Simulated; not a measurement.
CH3BNO, SMILES `N[B-]C=O` (excited triplet) (charge -1, multiplicity 3). This triplet is an excited state, 0.36 eV above the relaxed singlet at the level frozen-core SC-NEVPT2@CASSCF(6e,6o)/aug-cc-pVTZ.

Cartesian coordinates (Å):
```xyz
7

N     -1.3226    -0.2865     0.0335
B     -0.2157     0.3562     0.7179
C      1.2373     0.2172     0.3442
O      2.3070     0.6510     0.8555
H     -1.1287    -0.6667    -0.8900
H     -2.2285     0.1496     0.0560
H      1.3510    -0.4208    -0.5959
```
Charge -1, spin multiplicity 3.

Q: Give the natural occupations of the active orbitals, the CASSCF energy and the corrected energy for frozen-core SC-NEVPT2@CASSCF(6e,6o)/aug-cc-pVTZ // PBE0-D3(BJ)/def2-TZVPD run with an electronic-structure code.

A: 
```json
{
  "natural_occupations": "1.98, 1.96, 1.01, 1.00, 0.03, 0.02",
  "CASSCF energy": "-193.6857 Ha",
  "corrected_energy": "-194.3155 Ha"
}
```
